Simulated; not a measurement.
Species: Dy25+. Configuration: [Kr] 4d5.

All-electron calculation, scalar-relativistic Kohn-Sham, SCAN, spin-polarised, spherical densities, finite nucleus; open shells are filled with parallel spins first (spin-orbit coupling, left out, can overturn this in heavy ions); meta-GGA in the generalised Kohn-Sham scheme; Fermi nuclear charge, rms radius 5.2218 fm. Program: a radial shooting solver on a logarithmic mesh with Libxc functionals.

Energy parts (hartree):
| part | energy |
|---|---|
| total | -11875.4304 |
| kinetic | 12834.2607 |
| electron-nucleus | -27799.9386 |
| Hartree | 3324.1049 |
| exchange-correlation | -233.8575 |

Orbitals (lengths in bohr, moments of r in powers of bohr; r(max) is where P^2 peaks):
orbital  occ.  eigenvalue (hartree)      <r>  <1/r>      <r^4>   r(max)
1s up       1             -2004.092  0.02112  74.55  9.929e-07  0.01338
1s down     1             -2004.083  0.02112  74.55  9.928e-07  0.01338
2s up       1             -359.4177  0.08971  17.35  0.0001557  0.07596
2s down     1             -359.2882  0.08971  17.35  0.0001557  0.07596
2p up       3             -322.1111  0.07945  16.09  0.0001175  0.06170
2p down     3             -321.9905  0.07944  16.10  0.0001175  0.06169
3s up       1             -102.9740   0.2330  6.428   0.005784   0.2145
3s down     1             -102.8986   0.2329  6.428   0.005756   0.2147
3p up       3             -91.43774   0.2317  6.021   0.006056   0.2108
3p down     3             -91.34646   0.2316  6.022   0.006018   0.2109
3d up       5             -76.75430   0.2104  5.703   0.004730   0.1724
3d down     5             -76.61026   0.2103  5.703   0.004702   0.1726
4s up       1             -41.39664   0.4947  2.909     0.1054   0.4769
4s down     1             -40.85098   0.4955  2.904     0.1064   0.4766
4p up       3             -37.25084   0.5115  2.730     0.1237   0.4919
4p down     3             -36.71503   0.5125  2.724     0.1250   0.4916
4d up       5             -31.68601   0.5216  2.532     0.1421   0.4940

The highest occupied level is 4d up at -862.22 eV. For comparison, the ionisation energy in NIST's Atomic Spectra Database is 872 eV (theoretical). In exact Kohn-Sham theory the highest level is minus the ionisation energy, but local and semilocal functionals leave it too shallow, through self-interaction and a potential that decays too fast; potentials with the right tail come closer. Summed over all electrons, <r^2> = 4.961 bohr^2, which gives a Langevin (diamagnetic) susceptibility term of -3.93 x 10^-6 cm^3/mol. The spin density at the nucleus is -2.93 e/bohr^3 (1s -3.47, 2s -10.55, 3s 2.96, 4s 8.13).

Empty levels of this run are not shown, since the potential may be unsettled where no density lies.

The calculation behind this took 0.18 s of wall time on one thread (processor not recorded).
